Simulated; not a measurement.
The numbers below are computed, except where a source is named.
Bh XVI, 92 electrons, occupied as [Rn] 5f6. Code: a radial shooting solver on a logarithmic mesh with Libxc functionals. Model: non-relativistic Kohn-Sham, PBE, spin-polarised, spherical densities, point nucleus; open shells are filled with parallel spins first (spin-orbit coupling, left out, can overturn this in heavy ions); relativity is left out, which matters for an element this heavy.

Unscreened Slater integrals over Kohn-Sham orbitals (cm^-1). They are taken over the spin-up orbitals.

integral    value
F0(6p,6p)  172060
F2(6p,6p)   95034
F0(6p,6s)  175750
G1(6p,6s)  123090
F0(6p,5f)  201750
F2(6p,5f)   79852
G2(6p,5f)   28117
G4(6p,5f)   24984
F0(6p,5d)  205800
F2(6p,5d)   74509
G1(6p,5d)   18812
G3(6p,5d)   19610
F0(6s,6s)  179810
F0(6s,5f)  208710
G3(6s,5f)   30680
F0(6s,5d)  213140
G2(6s,5d)   22619
F0(5f,5f)  284260
F2(5f,5f)  147740
F4(5f,5f)   99942
F6(5f,5f)   74919
F0(5f,5d)  297720
F2(5f,5d)  154940
F4(5f,5d)  105190
G1(5f,5d)  192380
G3(5f,5d)  122900
G5(5f,5d)   89365
F0(5d,5d)  313810
F2(5d,5d)  166800
F4(5d,5d)  114970

Derived for the open shells (J is the average intra-shell exchange parameter used in DFT+U). 5f: F4/F2 = 0.676, F6/F2 = 0.507, J = (286 F2 + 195 F4 + 250 F6)/6435 = 12510 cm^-1.

Time and hardware: the run behind this took 0.2 s of wall time on one thread (processor not recorded).
